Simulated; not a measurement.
Basis-set series for C4H12O3SSi (`CO[Si](OC)(OC)SC`). Total charge 0; spin multiplicity 1. Geometry: relaxed with PBE0-D4/def2-TZVP. It is one conformer, not always the lowest.

```json
{"functional": "PBE0-D4", "basis": "def2-SVP", "functions": "194", "energy (Eh)": "-1071.95368", "HOMO (eV)": "-6.75", "LUMO (eV)": "1.11"}
{"functional": "PBE0-D4", "basis": "def2-TZVPP", "functions": "469", "energy (Eh)": "-1072.65849", "HOMO (eV)": "-6.87", "LUMO (eV)": "0.63"}
{"functional": "ωB97M-V", "basis": "def2-SVP", "functions": "194", "energy (Eh)": "-1072.42795", "HOMO (eV)": "-8.94", "LUMO (eV)": "3.09"}
{"functional": "ωB97M-V", "basis": "def2-TZVPP", "functions": "469", "energy (Eh)": "-1073.14767", "HOMO (eV)": "-9.08", "LUMO (eV)": "2.41"}
```

Question: Give the rows for def2-QZVPP. (Estimate.)

Answer: the program gave:
```
functional       basis  functions  energy (Eh)  HOMO (eV)  LUMO (eV)
   PBE0-D4  def2-QZVPP        899  -1072.70311      -6.90       0.35
   ωB97M-V  def2-QZVPP        899  -1073.19023      -9.12       1.71
```

Positive LUMOs are unbound and depend on the basis.

Wall times of runs on this molecule (21 atoms): B97M-V/def2-TZVPP single point, 3.8 s; wB97M-V/def2-TZVPP single point, 4.3 s; PBE0-D4/def2-QZVPP single point, 9 s; PBE0-D4/def2-TZVP relaxation, 41 s. They ran on one NVIDIA H100 GPU, with 6 threads (processor not recorded). Some GPUs were shared, and the program was a development build.
